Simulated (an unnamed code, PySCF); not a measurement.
C4H10N, SMILES [CH2]C(C)(C)N, multiplicity 2. Atoms are numbered in the order given.

```xyz
15

C      1.1621     0.9963     0.0000
C      0.0297     0.0123     0.0000
C      0.0632    -0.8624    -1.2588
C      0.0632    -0.8624     1.2588
N     -1.2728     0.7330     0.0000
H      1.4869     1.4598    -0.9370
H      1.4869     1.4598     0.9370
H      0.0266    -0.2398    -2.1685
H     -0.8043    -1.5393    -1.2743
H      0.9869    -1.4595    -1.2974
H     -0.8043    -1.5393     1.2743
H      0.0266    -0.2398     2.1685
H      0.9869    -1.4595     1.2974
H     -1.3191     1.3492    -0.8145
H     -1.3191     1.3492     0.8145
```
Charge 0, spin multiplicity 2.

Geometry: B3LYP-D3(BJ)/def2-SVP. The isomer is the one that the SMILES or the coordinates give; other isomers of the formula were not compared. One conformer was computed; it need not be the lowest.

Two levels are set side by side: PBE-D3(BJ)/def2-SVP (unnamed code) and B3LYP-D3(BJ)/def2-SVP (unnamed code). Each level has its own optimised geometry; the coordinates shown are those of the second. Frequencies come from the Hessian of PySCF at each geometry. Differences are taken from unrounded values.

```csv
quantity,B3LYP-D3(BJ),PBE-D3(BJ),PBE-D3(BJ) minus B3LYP-D3(BJ)
mean bond length (Å),1.207,1.213,0.006
bond C1–C2 (Å),1.500,1.499,-0.001
bond C2–C3 (Å),1.533,1.536,0.002
bond C2–C4 (Å),1.533,1.536,0.002
bond C2–N5 (Å),1.489,1.496,0.007
bond C1–H6 (Å),1.095,1.103,0.008
bond C1–H7 (Å),1.095,1.103,0.008
bond C3–H8 (Å),1.103,1.110,0.007
bond C3–H9 (Å),1.100,1.108,0.008
bond C3–H10 (Å),1.101,1.108,0.007
bond C4–H11 (Å),1.100,1.108,0.008
bond C4–H12 (Å),1.103,1.110,0.007
bond C4–H13 (Å),1.101,1.108,0.007
bond N5–H14 (Å),1.022,1.031,0.009
bond N5–H15 (Å),1.022,1.031,0.009
highest harmonic wavenumber (cm⁻¹),3541,3456,-85
mean harmonic wavenumber (cm⁻¹),1500,1462,-38
zero-point energy (kcal/mol),83.62,81.53,-2.09
```

GGA bonds tend to be longer and softer than those of functionals with exact exchange. Differences between two approximate levels are no errors against the true value.
